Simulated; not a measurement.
Calculated with an electronic-structure code (gas phase, PBE0-D4/def2-TZVP geometries, no zero-point term in ΔE). CCSD(T)/CBS adds triple-zeta CCSD(T) − MP2 to the extrapolated MP2 energy (def2 sets, frozen cores). Functionals use def2-TZVPP. def2 core potentials past Kr. For In, Se outer-core shells are correlated without core-valence functions, which leaves a few kJ/mol of doubt a bond. Scalar relativity is left out up to krypton. One conformer a species, not always the lowest.

`[F][In]([F])[SeH]` + `OC(F)[SiH3]` → `OC(F)([SiH3])[SeH]` + `[F][InH][F]`  (formal exchange of groups at the Se–In bond)

| level | ΔE (eV) |
| --- | --- |
| r2SCAN-D4 | 1.43 |
| r2SCANh-D4 | 1.46 |
| r2SCAN0-D4 | 1.50 |
| ωB97M-V | 1.44 |
| r2SCAN | 1.44 |
| r2SCANh | 1.47 |
| HF/def2-SVP | 1.82 |
| HF/def2-QZVPP | 1.78 |

(1) What does CCSD(T)/CBS give? (Best estimate.)

Largest T1 diagnostic among the species: 0.017.

## Answers

(1) The calculation gave: +1.51 eV. The listed levels differ from it by -0.08, -0.05, -0.01, -0.07, -0.07, -0.04, 0.31, 0.27 eV.

At CCSD(T), def2-SVP lies +0.07 eV from the extrapolated value and def2-TZVPP −0.04 eV. From r2SCAN to r2SCAN0 (25 % exact exchange), in def2-TZVPP and without D4, ΔE moves by +0.07 eV.

CCSD(T)/CBS has its own doubt, a few kJ/mol and more with outer-core shells, so smaller differences from it don't rank the levels.

Wall-clock times of runs on species here (4 to 10 atoms): PBE0-D4/def2-TZVPP single point (4 runs), 2.3 to 3.8 s each; PBE0-D4/def2-TZVP vibrational analysis (4 runs), 33 s to 2.7 min each. They ran on 2 to 4 threads of various AMD EPYC and Arm Neoverse processors (where recorded). Some hosts were shared with other jobs. The program was a development build.
